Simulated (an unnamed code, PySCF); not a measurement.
Constitutional and geometric isomers with formula CH8Si3. Gas-phase values, no solvent. One relaxed conformer stands for each flexible species; it need not be the lowest. Strings in code marks are SMILES.

Quantity: electronic energy of isomers of CH8Si3 relative to `C1[SiH2][SiH2][SiH2]1`, in eV. The restricted reference of `C=[Si]([SiH3])[SiH3]`, `C[SiH2][SiH]=[SiH2]` and `C[Si](=[SiH2])[SiH3]` is unstable towards unrestricted orbitals.

Level 1: frozen-core CCSD(T)/cc-pVTZ // PBE0-D3(BJ)/def2-TZVP (unnamed code)
Level 2: PBE-D3(BJ)/def2-TZVP // PBE0-D3(BJ)/def2-TZVP (PySCF)
Level 3: ωB97X-D3(BJ)/def2-TZVP // PBE0-D3(BJ)/def2-TZVP (PySCF)
Level 4: frozen-core MP2/cc-pVTZ // PBE0-D3(BJ)/def2-TZVP (unnamed code)

```csv
species,level 2,level 3,level 4
`[SiH2]=C([SiH3])[SiH3]`,1.18,1.20,0.88
`[SiH3][Si@@H]1C[SiH2]1`,0.80,0.95,0.83
`C[Si](=[SiH2])[SiH3]`,0.99,1.24,1.11
`C[SiH2][SiH]=[SiH2]` (C–Si–Si–Si torsion 105°),0.95,1.21,1.05
`C=[Si]([SiH3])[SiH3]`,1.22,1.41,1.27
```

Question: What does level 1 give for each, and how far do the other levels lie from it on average?

Answer: 
- `[SiH2]=C([SiH3])[SiH3]`: 0.98
- `[SiH3][Si@@H]1C[SiH2]1`: 0.83
- `C[Si](=[SiH2])[SiH3]`: 1.03
- `C[SiH2][SiH]=[SiH2]` (C–Si–Si–Si torsion 105°): 0.95
- `C=[Si]([SiH3])[SiH3]`: 1.18
Mean absolute difference from level 1, which has limits of its own, over these rows (drawn at random from the members that have all these levels): level 2 0.066 eV, level 3 0.210 eV, level 4 0.073 eV.
